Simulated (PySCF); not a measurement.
Series CXY, Y = silyl, computed as singlets and as triplets. All species are isolated molecules in the gas phase. One relaxed conformer stands for each flexible species; it need not be the lowest. Strings in code marks are SMILES.

The numbers are results of PySCF with PBE-D3(BJ)/def2-TZVP // PBE0-D3(BJ)/def2-TZVP, not measurements. 

```json
[
 {"species": "X = cyano, multiplicity 3 (`N#C[C][SiH3]` (lower triplet))", "dipole moment (D)": "?", "highest occupied spin orbital (eV)": "-6.46"},
 {"species": "X = ethynyl, multiplicity 3 (`[SiH3][C]C#C` (lower triplet))", "dipole moment (D)": "0.59", "highest occupied spin orbital (eV)": "-5.37"},
 {"species": "X = mercapto, multiplicity 1 (`[SiH3][C]S` (lower singlet; Si–C–S–H torsion 180°))", "dipole moment (D)": "–", "highest occupied spin orbital (eV)": "–"},
 {"species": "X = mercapto, multiplicity 3 (`S[C][SiH3]` (excited triplet; Si–C–S–H torsion 103°))", "dipole moment (D)": "–", "highest occupied spin orbital (eV)": "-4.64"},
 {"species": "X = isocyano, multiplicity 3 (`[C-]#[N+][C][SiH3]` (lower triplet))", "dipole moment (D)": "3.54", "highest occupied spin orbital (eV)": "-5.85"}
]
```

**Question.** Some entries are withheld; supply them.

**Answer.** 
- X = cyano, multiplicity 3 (`N#C[C][SiH3]` (lower triplet)), dipole moment (D): 3.41
